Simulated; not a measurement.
Gas-phase reaction in SMILES: [I][Tl] → [I][Tl] as doublet, charge -1 (an electron is taken up)

Wanted: adiabatic electron affinity (0 K, with zero-point energies), in eV. Positive where the reaction releases energy. Terms: spin-orbit terms left out; def2 sets with scalar-relativistic core potentials past Kr; open shells spin-unrestricted; LANL2DZ with its own core potentials from Na on. First-principles rows: single points at B3LYP-D3(BJ) geometries, with unscaled harmonic terms from B3LYP/6-31G* (LANL2DZ past Ar) at its own minima. The spin state of an ion or metal species was assumed, not searched.

| species | coefficient | E at B3LYP/LANL2DZ, Eh | E at B3LYP/def2-TZVPD, Eh | zero-point energy, kcal/mol |
|---|---|---|---|---|
| [I][Tl] | +1 | -63.07439 | -470.47361 | 0.18 |
| [I][Tl] as doublet, charge -1 | -1 | -63.08785 | -470.49670 | 0.11 |

 1 Eh = 27.2114 eV and 1 eV = 23.0605 kcal/mol.

Question: Compute it at each level from the table.

Answer: 
- B3LYP/LANL2DZ: the sum of coefficient times E is 0.01346 Eh, or 0.366 eV; the thermal terms add 0.003. Result: 0.37 eV.
- B3LYP/def2-TZVPD: the sum of coefficient times E is 0.02309 Eh, or 0.628 eV; the thermal terms add 0.003. Result: 0.63 eV.
